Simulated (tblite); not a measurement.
C7H9AlO2.
SMILES with atom numbers: `[CH3:1][C:2]#[C:3]/[CH:4]=[CH:5]/[Al:6]1[O:7][CH2:8][CH2:9][O:10]1` (hydrogens: H11, H12, H13 on C1; H14 on C4; H15 on C5; H16, H17 on C8; H18, H19 on C9)

Computed with GFN2-xTB (tblite), gas phase: L-BFGS steps from a force-field or distance-geometry start until the largest atomic force falls under 0.01 eV/Å.

Step 52: E = -782.5803 eV
```
atom  x, y, z in Å  |  force x, y, z in eV/Å
C1      5.1516   -0.1798   -0.3867   -0.056   0.009  -0.020
C2      3.7104   -0.0683   -0.4586    0.011  -0.035  -0.029
C3      2.5072   -0.0359   -0.5385    0.043   0.000   0.025
C4      1.0987   -0.0580   -0.5026    0.067   0.026  -0.012
C5      0.2731    0.9503   -0.8290    0.030  -0.018  -0.036
Al6    -1.5796    0.5691   -0.3977    0.063  -0.003   0.021
O7     -2.1368   -0.9943    0.0147    0.021  -0.060   0.007
C8     -3.5033   -0.9384    0.3194   -0.041   0.002  -0.009
C9     -3.8996    0.5367    0.6326    0.004   0.020  -0.056
O10    -3.0241    1.4084   -0.0437    0.031   0.053   0.013
H11     5.4193   -1.2239   -0.2073    0.036   0.092  -0.027
H12     5.5462    0.4317    0.4281   -0.083  -0.032  -0.053
H13     5.6046    0.1540   -1.3223   -0.029  -0.031   0.047
H14     0.6813   -0.9999   -0.1581   -0.026   0.023   0.022
H15     0.6697    1.8875   -1.2050    0.047  -0.001   0.082
H16    -4.0718   -1.3005   -0.5429   -0.059   0.014   0.006
H17    -3.7193   -1.5785    1.1783    0.015  -0.032   0.075
H18    -4.9270    0.7377    0.3154   -0.020  -0.012  -0.005
H19    -3.8104    0.7114    1.7115   -0.052  -0.015  -0.052
```

Step 53: E = -782.5829 eV
```
atom  x, y, z in Å  |  force x, y, z in eV/Å
C1      5.1582   -0.1763   -0.3912   -0.070   0.012  -0.026
C2      3.7167   -0.0640   -0.4621    0.006  -0.055  -0.030
C3      2.5134   -0.0321   -0.5404    0.053  -0.034   0.023
C4      1.1053   -0.0663   -0.5043    0.051   0.059  -0.024
C5      0.2751    0.9428   -0.8166    0.048  -0.018  -0.044
Al6    -1.5775    0.5654   -0.3849    0.053  -0.038   0.028
O7     -2.1409   -0.9941    0.0359   -0.021  -0.066  -0.016
C8     -3.5131   -0.9367    0.3246    0.040  -0.031  -0.010
C9     -3.9078    0.5414    0.6264    0.004  -0.009  -0.053
O10    -3.0225    1.4075   -0.0445    0.010   0.062   0.024
H11     5.4269   -1.2212   -0.2143    0.023   0.114  -0.015
H12     5.5495    0.4361    0.4251   -0.063  -0.048  -0.080
H13     5.6085    0.1557   -1.3291   -0.021  -0.015   0.070
H14     0.6934   -1.0161   -0.1761   -0.024   0.021   0.039
H15     0.6708    1.8846   -1.1819    0.042   0.010   0.088
H16    -4.0723   -1.3024   -0.5439   -0.036   0.029   0.043
H17    -3.7321   -1.5787    1.1834   -0.011   0.027   0.036
H18    -4.9303    0.7435    0.2963   -0.038  -0.007  -0.009
H19    -3.8312    0.7200    1.7052   -0.046  -0.008  -0.045
```

Step 54: E = -782.5860 eV
```
atom  x, y, z in Å  |  force x, y, z in eV/Å
C1      5.1641   -0.1722   -0.3958   -0.061   0.012  -0.032
C2      3.7231   -0.0619   -0.4636   -0.016  -0.078  -0.033
C3      2.5197   -0.0341   -0.5395    0.056  -0.057   0.016
C4      1.1122   -0.0760   -0.5052    0.040   0.053  -0.019
C5      0.2805    0.9345   -0.8052    0.013   0.008  -0.044
Al6    -1.5755    0.5679   -0.3738    0.058  -0.073   0.024
O7     -2.1503   -0.9887    0.0426    0.056  -0.088  -0.061
C8     -3.5217   -0.9351    0.3286    0.088  -0.020   0.000
C9     -3.9185    0.5460    0.6192   -0.010  -0.025  -0.033
O10    -3.0198    1.4101   -0.0368   -0.032   0.071   0.034
H11     5.4385   -1.2158   -0.2226    0.007   0.096   0.008
H12     5.5528    0.4409    0.4206   -0.036  -0.042  -0.086
H13     5.6096    0.1577   -1.3362   -0.004   0.018   0.066
H14     0.6999   -1.0296   -0.1926   -0.014  -0.017   0.061
H15     0.6803    1.8782   -1.1581    0.038   0.058   0.076
H16    -4.0786   -1.3108   -0.5362   -0.048   0.031   0.028
H17    -3.7290   -1.5761    1.1908   -0.066   0.054   0.052
H18    -4.9352    0.7489    0.2725   -0.031  -0.004  -0.022
H19    -3.8618    0.7253    1.6988   -0.035   0.004  -0.035
```

Task: Estimate the geometry and energy of step 55. (The exact step hangs on the optimiser's Hessian estimate; all steps are aligned on step 54, rigid shifts and turns removed.)

Result: E = -782.5892 eV, largest force 0.150 eV/Å
```
atom  x, y, z in Å  |  force x, y, z in eV/Å
C1      5.1725   -0.1663   -0.4024   -0.031   0.001  -0.033
C2      3.7331   -0.0582   -0.4684   -0.029  -0.094  -0.034
C3      2.5299   -0.0375   -0.5420   -0.003  -0.067   0.007
C4      1.1229   -0.0870   -0.5094   -0.034   0.044  -0.007
C5      0.2863    0.9255   -0.7912    0.029   0.017  -0.028
Al6    -1.5717    0.5631   -0.3556    0.020  -0.096   0.030
O7     -2.1565   -0.9903    0.0666    0.001  -0.058  -0.083
C8     -3.5338   -0.9339    0.3348    0.146  -0.033   0.009
C9     -3.9319    0.5511    0.6093    0.006  -0.041  -0.012
O10    -3.0199    1.4103   -0.0357   -0.017   0.037   0.033
H11     5.4518   -1.2076   -0.2320   -0.001   0.040   0.030
H12     5.5603    0.4455    0.4134   -0.010  -0.007  -0.058
H13     5.6163    0.1607   -1.3428    0.015   0.061   0.023
H14     0.7096   -1.0471   -0.2150    0.024   0.001   0.058
H15     0.6870    1.8764   -1.1248    0.021   0.055   0.073
H16    -4.0825   -1.3143   -0.5345   -0.015   0.030   0.054
H17    -3.7467   -1.5718    1.2003   -0.082   0.104  -0.001
H18    -4.9435    0.7560    0.2484   -0.015  -0.013  -0.044
H19    -3.8930    0.7345    1.6885   -0.024   0.017  -0.016
```

The energy changes by -0.0031 eV. The first-order estimate −F·Δx gives -0.0045 eV and the mean of the old and new forces, exact on a quadratic surface, -0.0031 eV. The step makes an angle of 81° with the force vector and moves no atom by more than 0.034 Å.

The cost below is that of the whole relaxation. Hardware: one thread of an Arm Neoverse V1, shared host with 32 logical CPUs at a one-minute load of 26. Cost: 1.3 s wall.
